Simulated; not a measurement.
The gradient vanishes at this geometry of BH5Si2.

```xyz
8

Si     0.1521     0.6691    -0.4499
B     -1.4286    -0.3866     0.0156
Si     2.2325    -0.2372    -0.1990
H      1.1889     0.8358     0.8069
H      0.0573     2.0549    -1.0075
H     -1.5227    -0.9094     1.0909
H     -2.2171    -0.6680    -0.8479
H      1.5376    -1.3589     0.5911
```
Charge 0, spin multiplicity 1.

Problem. Is this stationary point a minimum or a saddle point for PBE/def2-TZVP, restricted? Give the evidence from the Hessian.

Solution. Minimum. Vibrational wavenumbers (cm⁻¹): 89, 243, 282, 450, 452, 592 (the lowest ones). Another start of this set ends 18.6 kcal/mol lower at this level (bonds 2 B–H, 2 B–Si, 3 H–Si, 1 Si–Si, with one of the B–H hydrogens bridging to Si; C1).
